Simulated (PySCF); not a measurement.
The numbers are results of PBE-D3(BJ)/def2-TZVP // CAM-B3LYP-D3(BJ)/def2-SVP in PySCF, not measurements. Gas-phase values, no solvent. One relaxed conformer stands for a flexible species; it need not be the lowest. Excitations are Tamm–Dancoff values on a coarser integration grid. The basis has no diffuse functions, so Rydberg states are missing or too high.

Reference species (SMILES): `C[N](C)[InH][N](C)C` (C–N–In–N torsion -170°, N–In–N–C torsion 9°) (neutral, multiplicity 1).

```yaml
HOMO–LUMO gap: 3.07 eV
HOMO: -4.40 eV
T1 excitation (TDA): 2.88 eV
```

Changed species: `C[N](C)[InH2]` (2 of 3 N(CH3)2 replaced by H; the reference has 1 of 3 N(CH3)2 replaced by H).

Q: Predict the effect on the HOMO–LUMO gap, HOMO and T1 excitation (TDA).

A: the HOMO–LUMO gap drops by 0.13 eV, to 2.94 eV; the HOMO decreases by 0.43 eV, to -4.83 eV; the T1 excitation (TDA) decreases by 0.28 eV, to 2.60 eV.
